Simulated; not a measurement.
Reactions of `N[SiH](C=O)CCl`.

Calculated with an electronic-structure code (gas phase, PBE0-D4/def2-TZVP geometries, no zero-point term in ΔE). CBS: MP2 limit from def2 TZ/QZ plus the TZ coupled-cluster correction, frozen cores. This one scheme is used for every species. DFT in def2-TZVPP. Each species was taken in one conformer, which may not be the lowest. Close contacts that the SMILES don't draw, and that count in the energies: Cl···Al 2.56 Å in `[AlH2][SiH]([SiH3])CCl`.

```tsv
reaction	B2PLYP (kJ/mol)
`N[SiH](C=O)CCl` + H₂ → `N[SiH2]CCl` + `C=O`	-35
`N[SiH](C=O)CCl` + CH₃OH → `N[SiH](C=O)CO` + `CCl`	12
`N[SiH](C=O)CCl` + `[AlH2][SiH2][SiH3]` → `[AlH2][SiH]([SiH3])CCl` + `N[SiH2]C=O`	-2
`N[SiH](C=O)CCl` → `NC(=O)[SiH2]CCl`	7
`N[SiH](C=O)CCl` + H₂S → `N[SiH](S)CCl` + `C=O`	-81
`N[SiH](C=O)CCl` + `CCO` → `CCOC=O` + `N[SiH2]CCl`	-70
`N[SiH](C=O)CCl` + H₂ → `N[SiH2]C=O` + `CCl`	-27
`N[SiH](C=O)CCl` + SiH₄ → `N[SiH]([SiH3])CCl` + `C=O`	-1
```

(1) Give the CCSD(T)/CBS values in the same order. (Estimate.)

Largest T1 diagnostic: 0.015, for `C=O`.

Answers

(1) The program gave: -29, 14, -5, 16, -83, -61, -17, -5 kJ/mol.

Wall-clock times of runs on species here: PBE0-D4/def2-TZVP vibrational analysis (11 runs), 0.15 s to 3.1 min each. They ran on 2 to 4 threads of various AMD EPYC, Arm Neoverse and Intel Xeon processors (where recorded). Some shared hosts; development build.
